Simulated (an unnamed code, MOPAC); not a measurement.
C7Si7H20 nanodot, neutral singlet in the gas phase. 

Z-matrix (Å, degrees):
```
C
H 1 1.1140
Si 1 1.8978 2 108.37
H 3 1.5094 1 110.47 2 -59.59
H 3 1.5094 4 107.80 1 -120.78
C 3 1.9006 4 110.18 5 -120.27
H 6 1.1130 3 108.68 4 59.41
Si 6 1.9006 7 108.69 3 119.99
H 8 1.5094 6 110.19 7 59.40
H 8 1.5094 9 107.80 6 120.27
C 8 1.8978 9 110.47 10 120.77
H 11 1.1140 8 108.35 9 -59.57
Si 6 1.9006 7 108.69 3 -119.99
H 13 1.5094 6 110.19 7 -59.40
H 13 1.5094 14 107.80 6 -120.27
C 13 1.8978 14 110.47 15 -120.77
H 16 1.1140 13 108.35 14 59.57
Si 16 1.9047 17 108.40 13 120.40
H 18 1.5110 16 109.70 17 -60.39
C 18 1.8976 19 110.22 11 121.29
H 20 1.1119 18 109.16 19 -58.31
H 20 1.1119 21 106.99 18 -118.00
Si 20 1.8973 21 109.98 22 -119.43
H 23 1.5109 20 110.69 21 58.79
C 23 1.8973 24 110.69 20 -120.00
H 25 1.1119 23 109.99 24 -58.80
H 25 1.1119 26 106.99 23 -119.43
C 23 1.8973 24 110.69 20 120.00
H 28 1.1119 23 109.98 24 -58.79
H 28 1.1119 29 106.99 23 -119.44
Si 28 1.8976 29 109.16 30 -117.99
H 31 1.5110 28 110.21 29 58.33
Si 25 1.8976 26 109.15 27 -118.00
H 33 1.5110 25 110.21 26 58.30
```
Charge 0, spin multiplicity 1.

All levels are single points at this geometry (PBE-D3(BJ)/def2-SVP); Pople sets use spherical d functions. Orbital energies aren't observables, and empty levels follow the basis.

PBE0-D3(BJ)/def2-SVP in the unnamed code gives dipole (D) = 1.69.

Q: Estimate the dipole (D) from each of these levels: PBE-D3(BJ)/def2-SVP in the unnamed code; AM1 in MOPAC; PM3 in MOPAC; PM6 in MOPAC; PM7 in MOPAC.

A: 
```
level                          dipole (D)
-----------------------------  ----------
PBE-D3(BJ)/def2-SVP in unnamed       1.74
AM1 in MOPAC                         0.95
PM3 in MOPAC                         0.81
PM6 in MOPAC                         1.46
PM7 in MOPAC                         1.27
```
